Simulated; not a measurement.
Values are calculated unless marked as measured or tabulated.
The plutonium ion Pu73+, configuration [Ar] 3d3. Level of theory: non-relativistic Kohn-Sham, LDA (Slater exchange, Perdew-Wang correlation), spin-unpolarised, spherical densities, point nucleus; relativity is left out, which matters for an element this heavy (a radial shooting solver on a logarithmic mesh with Libxc functionals).

Normalised radial functions P(r) = r R(r), r in bohr:

```
   r/bohr * 3s, o 4s (the largest magnitude, 2.91, reaches the edge; | marks zero, & curves that meet)
 0.001373                             | o*
 0.001745                             |  o*
   0.0022                             |  o *
 0.002797                             |   o *
 0.003528                             |   o  *
 0.004485                             |    o  *
 0.005656                             |     o  *
  0.00719                             |     o   *
 0.009067                             |     o   *
  0.01153                             |    o   *
  0.01454                             |   o *
  0.01848                             |o*
   0.0233                          *o |
  0.02963                    *  o     |
  0.03736               *    o        |
   0.0475             *     o         |
   0.0599                *     o      |
  0.07614                           * |o
   0.0968                             |        o  *
   0.1221                             |             o        *
   0.1552                             |        o                 *
   0.1957                         o   |                     *
   0.2488           o                 |           *
   0.3138        o                    |   *
   0.3989               o             |*
    0.503                        o    *
   0.6395                            o*
   0.8064                             &
```

3s: eigenvalue -9596.1 eV, 2 radial nodes at r = 0.0206, 0.0796 bohr, <r> = 0.158 bohr, 90 % of the charge inside 0.229 bohr. 4s (empty): eigenvalue -5129.2 eV, 3 radial nodes at r = 0.0203, 0.0747, 0.182 bohr, <r> = 0.292 bohr, 90 % of the charge inside 0.410 bohr.

Cost: the run behind this needed 0.06 s (wall time) on one thread (processor not recorded).
